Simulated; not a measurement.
HFSi, SMILES `F[SiH]` (charge 0, multiplicity 3).

Cartesian coordinates (Å):
```xyz
3

F      1.3316    -0.2340     0.0000
Si    -0.0647     0.5598     0.0000
H     -1.2670    -0.3259     0.0000
```
Charge 0, spin multiplicity 3.

Frozen-core energies in 6-31g from the program at a geometry from PBE0-D3(BJ)/def2-TZVP; the HF reference has <S^2> = 2.00 and the T1 diagnostic is 0.016.

| level | energy (Ha) |
|---|---|
| HF | -388.83066 |
| MP2 | -388.98498 |
| CCSD | -388.99346 |
| CCSD(T) | -388.99558 |

Task: Estimate the energies of CCSDT, CCSDT(Q) and CCSDTQ, and give each level's difference from CCSDTQ.

Result: 
```tsv
level	energy (Ha)	difference from CCSDTQ (mHa)
MP2	-388.98498	11.30
CCSD	-388.99346	2.82
CCSD(T)	-388.99558	0.70
CCSDT	-388.99590	0.37
CCSDT(Q)	-388.99632	-0.04
CCSDTQ	-388.99628	0.00
```
